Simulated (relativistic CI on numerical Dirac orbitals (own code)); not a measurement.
**Energy levels of Ac30+**

Computed by Dirac-Coulomb-Breit CI, KLI orbitals optimised for each configuration, QED by a radiative potential, unscaled Slater integrals (own radial code, finite nucleus).

CI space (outside the closed core [Ar] 3d10): 4s2.4p6.4d10.4f13, 4s2.4p6.4d10.4f12.5s, 4s2.4p6.4d9.4f14, 4s2.4p6.4d10.4f11.5s2, 4s2.4p6.4d10.4f12.5p, 4s2.4p6.4d10.4f11.5s.5p, 4s2.4p6.4d10.4f11.5p2, 4s2.4p6.4d10.4f12.5d, 4s2.4p6.4d10.4f11.5s.5d, 4s2.4p5.4d10.4f14, 4s2.4p6.4d9.4f12.5s2, 4s2.4p6.4d10.4f11.5p.5d, 4s2.4p6.4d9.4f13.5s, 4s2.4p6.4d10.4f12.5f, 4s2.4p6.4d9.4f12.5s.5p, 4s2.4p6.4d10.4f12.6s, 4s2.4p6.4d10.4f11.5d2, 4s.4p6.4d10.4f14, 4s2.4p6.4d9.4f13.5p, 4s2.4p6.4d10.4f12.6p, 4s2.4p6.4d8.4f14.5s, 4s2.4p6.4d10.4f12.5g, 4s2.4p6.4d9.4f12.5p2, 4s2.4p6.4d10.4f12.6d, 4s2.4p6.4d8.4f14.5p, 4s2.4p5.4d10.4f12.5s2, 4s2.4p6.4d8.4f13.5s2, 4s2.4p6.4d9.4f13.5d, 4s2.4p6.4d10.4f12.7s, 4s2.4p6.4d8.4f14.5d, 4s2.4p5.4d10.4f13.5s, 4s2.4p5.4d9.4f14.5s, 4s2.4p6.4d9.4f13.6s. Levels of other configurations are missing.

| No. | Configuration | Term | J | E (eV) | % | Lifetime (s) | jj configuration (%) |
| --- | --- | --- | --- | --- | --- | --- | --- |
| 41 | 4f12(3F).5p | 4G° | 5/2 | 212.288 | 28 | 2.75e-11 | 4f5/2^5 4f7/2^7 5p1/2 (84) |
| 42 | 4f12(1I).5p | 2K° | 13/2 | 213.636 | 73 | 2.80e-11 | 4f5/2^5 4f7/2^7 5p1/2 (96) |
| 43 | 4f12(1I).5p | 2H° | 11/2 | 214.066 | 64 | 2.78e-11 | 4f5/2^5 4f7/2^7 5p1/2 (96) |
| 44 | 4f12(3P).5p | 4P° | 1/2 | 214.360 | 54 | 2.87e-11 | 4f5/2^5 4f7/2^7 5p1/2 (99) |
| 45 | 4f12(3H).5p | 4I° | 9/2 | 214.960 | 47 | 2.80e-11 | 4f5/2^4 4f7/2^8 5p1/2 (98) |
| 46 | 4f12(3P).5p | 4D° | 3/2 | 215.807 | 48 | 2.73e-11 | 4f5/2^5 4f7/2^7 5p1/2 (99) |
| 47 | 4f12(3H).5p | 2G° | 7/2 | 216.684 | 40 | 2.65e-11 | 4f5/2^4 4f7/2^8 5p1/2 (99) |
| 48 | 4f12(1D).5p | 2F° | 5/2 | 220.310 | 43 | 2.77e-11 | 4f5/2^4 4f7/2^8 5p1/2 (89) |
| 49 | 4f12(1D).5p | 2D° | 3/2 | 221.178 | 38 | 2.68e-11 | 4f5/2^4 4f7/2^8 5p1/2 (91) |
| 50 | 4f12(1S).5p | 2P° | 1/2 | 232.036 | 77 | 2.74e-11 | 4f5/2^4 4f7/2^8 5p1/2 (91) |
| 51 | 4f12(3H).5p | 4I° | 15/2 | 257.075 | 96 | 3.57e-12 | 4f7/2^6 5p3/2 (96) |
| 52 | 4f12(3H).5p | 2G° | 9/2 | 258.225 | 61 | 3.76e-12 | 4f7/2^6 5p3/2 (94) |
| 53 | 4f12(3F).5p | 4G° | 11/2 | 258.293 | 47 | 3.64e-12 | 4f7/2^6 5p3/2 (97) |
| 54 | 4f12(1G).5p | 2G° | 9/2 | 259.811 | 45 | 3.57e-12 | 4f7/2^6 5p3/2 (99) |
| 55 | 4f12(3H).5p | 4H° | 13/2 | 259.934 | 68 | 3.42e-12 | 4f7/2^6 5p3/2 (96) |
| 56 | 4f12(3F).5p | 2F° | 7/2 | 260.075 | 47 | 3.67e-12 | 4f7/2^6 5p3/2 (97) |
| 57 | 4f12(1G).5p | 2F° | 5/2 | 260.569 | 43 | 3.64e-12 | 4f7/2^6 5p3/2 (97) |
| 58 | 4f12(3F).5p | 4G° | 11/2 | 261.244 | 45 | 3.40e-12 | 4f7/2^6 5p3/2 (96) |
| 59 | 4f12(1D).5p | 2D° | 5/2 | 263.986 | 46 | 3.63e-12 | 4f7/2^6 5p3/2 (92) |
| 60 | 4f12(1D).5p | 2P° | 3/2 | 264.786 | 38 | 3.66e-12 | 4f7/2^6 5p3/2 (88) |
| 61 | 4f12(3H).5p | 4G° | 7/2 | 265.680 | 48 | 3.73e-12 | 4f5/2^5 4f7/2^7 5p3/2 (87) |
| 62 | 4f12(1D).5p | 2F° | 7/2 | 266.262 | 42 | 3.47e-12 | 4f7/2^6 5p3/2 (75) |
| 63 | 4f12(3H).5p | 4I° | 13/2 | 266.356 | 69 | 3.57e-12 | 4f5/2^5 4f7/2^7 5p3/2 (100) |
| 64 | 4f12(1D).5p | 2P° | 1/2 | 266.880 | 50 | 3.42e-12 | 4f7/2^6 5p3/2 (87) |
| 65 | 4f12(3H).5p | 4G° | 9/2 | 267.078 | 37 | 3.63e-12 | 4f5/2^5 4f7/2^7 5p3/2 (97) |
| 66 | 4f12(3H).5p | 4H° | 11/2 | 268.437 | 34 | 3.45e-12 | 4f5/2^5 4f7/2^7 5p3/2 (98) |
| 67 | 4f12(3H).5p | 4G° | 5/2 | 268.633 | 41 | 3.68e-12 | 4f5/2^5 4f7/2^7 5p3/2 (88) |
| 68 | 4f12(3H).5p | 2I° | 11/2 | 268.922 | 39 | 3.48e-12 | 4f5/2^5 4f7/2^7 5p3/2 (99) |
| 69 | 4f12(3F).5p | 4D° | 5/2 | 268.947 | 41 | 3.69e-12 | 4f5/2^5 4f7/2^7 5p3/2 (97) |
| 70 | 4f12(1G).5p | 2G° | 7/2 | 269.182 | 38 | 3.55e-12 | 4f5/2^5 4f7/2^7 5p3/2 (91) |
| 71 | 4f12(3F).5p | 4F° | 7/2 | 269.243 | 30 | 3.58e-12 | 4f5/2^5 4f7/2^7 5p3/2 (99) |
| 72 | 4f12(3H).5p | 2H° | 9/2 | 269.291 | 31 | 3.51e-12 | 4f5/2^5 4f7/2^7 5p3/2 (99) |
| 73 | 4f12(3F).5p | 2D° | 3/2 | 270.328 | 54 | 3.58e-12 | 4f5/2^5 4f7/2^7 5p3/2 (98) |
| 74 | 4f12(3F).5p | 4G° | 9/2 | 270.676 | 50 | 3.40e-12 | 4f5/2^5 4f7/2^7 5p3/2 (99) |
| 75 | 4f12(3P).5p | 4P° | 5/2 | 272.873 | 40 | 3.63e-12 | 4f5/2^5 4f7/2^7 5p3/2 (88) |
| 76 | 4f12(1I).5p | 2H° | 9/2 | 273.504 | 87 | 3.82e-12 | 4f5/2^5 4f7/2^7 5p3/2 (94) |
| 77 | 4f12(1S).5p | 2P° | 3/2 | 273.832 | 30 | 3.42e-12 | 4f7/2^6 5p3/2 (82) |
| 78 | 4f12(3P).5p | 2P° | 1/2 | 273.839 | 52 | 3.73e-12 | 4f5/2^5 4f7/2^7 5p3/2 (78) |
| 79 | 4f12(1I).5p | 2K° | 15/2 | 274.022 | 96 | 3.64e-12 | 4f5/2^5 4f7/2^7 5p3/2 (96) |
| 80 | 4f12(3P).5p | 2D° | 3/2 | 274.511 | 30 | 3.55e-12 | 4f5/2^5 4f7/2^7 5p3/2 (72) |
| 81 | 4s2.4p6.4d10.4f11.5s2 | 4I° | 15/2 | 274.853 | 85 | 3.16e-08 | 4f7/2^5 (91) |
| 82 | 4f12(3P).5p | 4D° | 7/2 | 274.882 | 47 | 3.42e-12 | 4f5/2^5 4f7/2^7 5p3/2 (78) |
| 83 | 4f12(3H).5p | 4G° | 5/2 | 275.890 | 44 | 3.73e-12 | 4f5/2^4 4f7/2^8 5p3/2 (88) |
| 84 | 4f12(3H).5p | 2I° | 11/2 | 276.912 | 45 | 3.55e-12 | 4f5/2^4 4f7/2^8 5p3/2 (78) |
| 85 | 4f12(3H).5p | 4H° | 7/2 | 277.289 | 42 | 3.55e-12 | 4f5/2^4 4f7/2^8 5p3/2 (92) |

Energies count from the lowest computed level; ° marks odd parity; lifetimes are radiative, by E1, M1, E2, M2 decay to levels of this space only. Percentages are summed over parent terms; the parents shown are those of the largest component, closed shells are left out there. Filled j subshells are mostly left out of the jj labels.

The mean weight of the leading LS term, summed over parents, in these 45 levels is 50 %, and that of the leading jj configuration (from the same eigenvectors) 92 %, so jj coupling describes them better and the LS labels are nominal.

At this charge energies of transitions that change n are usually good to better than 1 %, and those within a shell (Δn = 0) to a few per cent.

LS names give the leading component of a level, which can be under half, so a name can repeat, a term be missing and a line seem to break the LS rules.

The run behind this took 15 s (wall time) on one thread (processor not recorded).
